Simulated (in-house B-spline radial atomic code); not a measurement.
# RPA and G0W0 on CAM-B3LYP: Db5+

Configuration [Rn] 5f14, mean-field start CAM-B3LYP. Computed with a B-spline radial code for spherical atoms: all electrons, scalar-relativistic (spin-free one-electron X2C), finite nucleus, each spin shell either full or empty, empty states to l = 9 with an (l + 1/2)⁻⁴ tail; G0W0 by contour deformation at full frequency.

Without the two-electron picture change, the correlation of inner shells comes somewhat too large for so heavy an element.

Command:
```bash
python run_gw.py task.json out
```
Settings (radii: box in bohr, nucleus in fm):
```
Z                        105
electrons                100
configuration            [Rn] 5f14
hamiltonian              x2c
method                   camb3lyp
lmax                     9
rms_radius               5.95995
spin_polarised           False
box_radius               10.43
intervals                66
```

Time taken, with all properties: 5.2 s on 1 thread of Arm Neoverse V2 (shared host).

Energies (hartree):

```csv
term,value
mean-field total,-39517.99043
Hartree-Fock functional on these orbitals,-39504.30908
direct second order,-11.013
second-order exchange,2.6482
SOSEX correction,2.5031
```

What is the RPA correlation energy, and what remains with SOSEX?

RPA gives -9.7104 hartree (-2.64 eV per electron); RPA + SOSEX gives -7.2073, and the second-order doubles -8.3651 hartree (no singles). SOSEX takes back 26 % of the RPA value.

Quasi-particle levels (eV):

```tsv
level	occupied	mean field	Σx - vxc	Σc	QP weight	G0W0
5f	yes	-80.77	-7.30	?	?	?
6p	yes	-93.27	-4.66	-0.86	0.966	-98.80
6d	no	-46.80	4.12	-1.53	0.978	-44.21
```

G0W0 = mean field + (Σx - vxc) + Σc, with Σc (partial-wave tail included) taken at the quasi-particle energy. Only the outer levels were computed. Levels of low weight are left out.

Where does G0W0 put 5f?

At -87.06 eV, with Σc = 1.00 eV and a quasi-particle weight of 0.950. The tabulated removal energy is 86 ± 2 eV (NIST, tabulated theory); the calculation leaves out spin-orbit coupling, Breit and QED terms, and what these don't explain is the method's own error.
